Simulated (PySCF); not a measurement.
H7Ge3, charge +1, singlet, geometry from GFN2-xTB (a state made from the parent by changing its charge), atoms displaced at random by about 0.08 Å a coordinate; PySCF with B3LYP/STO-3G, gradient.

Input for PySCF:
```python
from pyscf import gto, scf, dft

mol = gto.M(
    atom='''
Ge    2.09754605    0.46643117   -0.14829039
Ge    0.12128271   -0.90044825   -0.29672251
Ge   -2.15258858    0.36140740    0.19624671
H     3.23114971    0.61516693    1.06147992
H     2.71943590    1.59184524   -1.19822440
H     0.22908392   -1.14038497   -1.78907918
H     0.59482235   -2.04779109    0.55693466
H    -3.23547919   -0.74954918    0.20254645
H    -2.34192975    1.39163384   -0.33170197
H    -1.83215327    0.65491664    1.88169218
''',
    basis='sto-3g',
    charge=1,
    verbose=4,
)

mf = dft.RKS(mol)
mf.xc = 'b3lyp'
mf.grids.level = 5
mf.kernel()
g = mf.nuc_grad_method()
g.grid_response = False
grad = g.kernel()
```

Q: What does PySCF print? Leave out banner, timings and long lists.

A: 
```
PySCF version 2.14.0

[INPUT] verbose = 4
[INPUT] num. atoms = 10
[INPUT] num. electrons = 102
[INPUT] charge = 1
[INPUT] spin (= nelec alpha-beta = 2S) = 0
[INPUT] symmetry False subgroup None
[INPUT] Mole.unit = angstrom
[INPUT] Symbol           X                Y                Z      unit          X                Y                Z       unit  Magmom
[INPUT]  1 Ge     2.097546050000   0.466431170000  -0.148290390000 AA    3.963787568163   0.881427167260  -0.280228224005 Bohr   0.0
[INPUT]  2 Ge     0.121282710000  -0.900448250000  -0.296722510000 AA    0.229191105545  -1.701600581844  -0.560724278894 Bohr   0.0
[INPUT]  3 Ge    -2.152588580000   0.361407400000   0.196246710000 AA   -4.067802875066   0.682961005391   0.370852534747 Bohr   0.0
[INPUT]  4 H      3.231149710000   0.615166930000   1.061479920000 AA    6.105988019368   1.162497018589   2.005906335525 Bohr   0.0
[INPUT]  5 H      2.719435900000   1.591845240000  -1.198224400000 AA    5.138989064310   3.008151536293  -2.264315951771 Bohr   0.0
[INPUT]  6 H      0.229083920000  -1.140384970000  -1.789079180000 AA    0.432905868342  -2.155015269870  -3.380869665361 Bohr   0.0
[INPUT]  7 H      0.594822350000  -2.047791090000   0.556934660000 AA    1.124051334270  -3.869764320425   1.052453976678 Bohr   0.0
[INPUT]  8 H     -3.235479190000  -0.749549180000   0.202546450000 AA   -6.114169550830  -1.416442667092   0.382757318003 Bohr   0.0
[INPUT]  9 H     -2.341929750000   1.391633840000  -0.331701970000 AA   -4.425605830471   2.629806823277  -0.626825878279 Bohr   0.0
[INPUT] 10 H     -1.832153270000   0.654916640000   1.881692180000 AA   -3.462267898526   1.237613084020   3.555882870936 Bohr   0.0

nuclear repulsion = 699.723476059448
number of shells = 31
number of NR pGTOs = 183
number of NR cGTOs = 61
basis = sto-3g
ecp = {}

******** <class 'pyscf.dft.rks.RKS'> ********
method = RKS
initial guess = minao
damping factor = 0
level_shift factor = 0
DIIS = <class 'pyscf.scf.diis.CDIIS'>
diis_start_cycle = 1
diis_space = 8
diis_damp = 0
SCF conv_tol = 1e-09
SCF conv_tol_grad = None
SCF max_cycles = 50
direct_scf = True
direct_scf_tol = 1e-13
XC library pyscf.dft.libxc version 7.1.2
    S. Lehtola, C. Steigemann, M. J. T. Oliveira, and M. A. L. Marques,  SoftwareX 7, 1–5 (2018)
XC functionals = b3lyp
    P. J. Stephens, F. J. Devlin, C. F. Chabalowski, and M. J. Frisch,  J. Phys. Chem. 98, 11623 (1994)
radial grids:
    Treutler-Ahlrichs [JCP 102, 346 (1995); DOI:10.1063/1.469408] (M4) radial grids

becke partition: Becke, JCP 88, 2547 (1988); DOI:10.1063/1.454033
pruning grids: <function nwchem_prune>
grids dens level: 5
symmetrized grids: False
atomic radii adjust function: <function treutler_atomic_radii_adjust>
small_rho_cutoff = 0
Set gradient conv threshold to 3.16228e-05
Initial guess from minao.
tot grids = 298992
init E= -6155.87781471625
  HOMO = -0.710418448475061  LUMO = -0.572008377540141  gap/eV = 3.76633
cycle= 1 E= -6162.8377053651  delta_E= -6.96  |g|= 0.706  |ddm|= 3.38
  HOMO = -0.082113077513582  LUMO = -0.0803342261852575  gap/eV = 0.04841
cycle= 2 E= -6159.07797961391  delta_E= 3.76  |g|= 3.44  |ddm|= 4.21
  HOMO = -0.261471427816465  LUMO = -0.202819930839288  gap/eV = 1.59599
cycle= 3 E= -6162.98801249582  delta_E= -3.91  |g|= 0.437  |ddm|= 3.44
  HOMO = -0.384666104859921  LUMO = -0.267697863186473  gap/eV = 3.18287
cycle= 4 E= -6163.06394715909  delta_E= -0.0759  |g|= 0.0732  |ddm|= 0.963
  HOMO = -0.394120303612959  LUMO = -0.257042263470715  gap/eV = 3.73008
cycle= 5 E= -6163.06643312097  delta_E= -0.00249  |g|= 0.0152  |ddm|= 0.183
  HOMO = -0.392342238453788  LUMO = -0.258584232677345  gap/eV = 3.63974
cycle= 6 E= -6163.06655506131  delta_E= -0.000122  |g|= 0.00299  |ddm|= 0.0377
  HOMO = -0.392803851470059  LUMO = -0.25785523442546  gap/eV = 3.67214
cycle= 7 E= -6163.06655963455  delta_E= -4.57e-06  |g|= 0.0011  |ddm|= 0.00919
  HOMO = -0.392825097752244  LUMO = -0.258013164368609  gap/eV = 3.66842
cycle= 8 E= -6163.06656032437  delta_E= -6.9e-07  |g|= 0.000123  |ddm|= 0.00282
  HOMO = -0.392794365222429  LUMO = -0.258028500912443  gap/eV = 3.66717
cycle= 9 E= -6163.06656034387  delta_E= -1.95e-08  |g|= 4.13e-05  |ddm|= 0.000562
  HOMO = -0.392795370618685  LUMO = -0.258022697857124  gap/eV = 3.66735
cycle= 10 E= -6163.06656034689  delta_E= -3.02e-09  |g|= 1.64e-05  |ddm|= 0.000241
  HOMO = -0.392793225506557  LUMO = -0.25802461112398  gap/eV = 3.66724
cycle= 11 E= -6163.06656034758  delta_E= -6.98e-10  |g|= 6.19e-06  |ddm|= 0.000141
  HOMO = -0.392794688796034  LUMO = -0.258024318111664  gap/eV = 3.66729
Extra cycle  E= -6163.06656034758  delta_E=    0  |g|= 6.96e-06  |ddm|= 3.27e-05
converged SCF energy = -6163.06656034758

******** <class 'pyscf.grad.rks.Gradients'> for <class 'pyscf.dft.rks.RKS'> ********
unit = Eh/Bohr
grid_response = False
--------------- RKS gradients ---------------
         x                y                z
0 Ge    -0.0383196844    -0.0374836370    -0.0082573313
1 Ge    -0.0156136235    -0.0148639255     0.0148423572
2 Ge    -0.0334963895     0.1264148597    -0.1265597898
3 H     0.0453318604     0.0113856995     0.0426582610
4 H     0.0280469300     0.0441004388    -0.0345812842
5 H     0.0049429563    -0.0005597839    -0.0360999974
6 H     0.0181632960    -0.0258637832     0.0201679399
7 H    -0.0337495533    -0.0292905153     0.0039248127
8 H     0.0098431938    -0.0858705921     0.0535807081
9 H     0.0148545014     0.0120251402     0.0703291734
----------------------------------------------
```
